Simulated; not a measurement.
Basis-set extrapolation for `C=C(O)B[SiH3]` (PBE0-D4/def2-TZVP geometry, frozen core). Multiplicity 1, RHF reference.

```csv
,def2-TZVPP,def2-QZVPP
HF,-468.321821,-468.338987
MP2 correlation,-0.785736,-0.841112
CCSD(T) correlation,-0.872183,not run
```

Energies in hartree. Use E(X) = E(∞) + A·exp(−7.88·√X) for Hartree–Fock and E(X) = E(∞) + B·X^(−2.97) for correlation, with X = 3 and 4, and add CCSD(T) minus MP2 of the smaller set to the MP2 limit.

**Question.** What is the CCSD(T) energy at the basis-set limit?

**Answer.** HF limit: -468.338987 + (-0.017166) × 0.13774 = -468.34135. MP2 limit: -0.841112 + (-0.055376) × 0.74074 = -0.88213. Higher-order term: -0.872183 − (-0.785736) = -0.08645. Total: -469.30993 hartree, 304.4 kJ/mol below CCSD(T)/def2-TZVPP.

Wall times of runs on this molecule (12 atoms): PBE0-D4/def2-TZVPP single point, 2.8 s; CCSD(T)/def2-TZVPP single point, 2.4 min. They ran on 4 threads of Arm Neoverse V1. The hosts were shared, so the times are rough. The program was a development build.
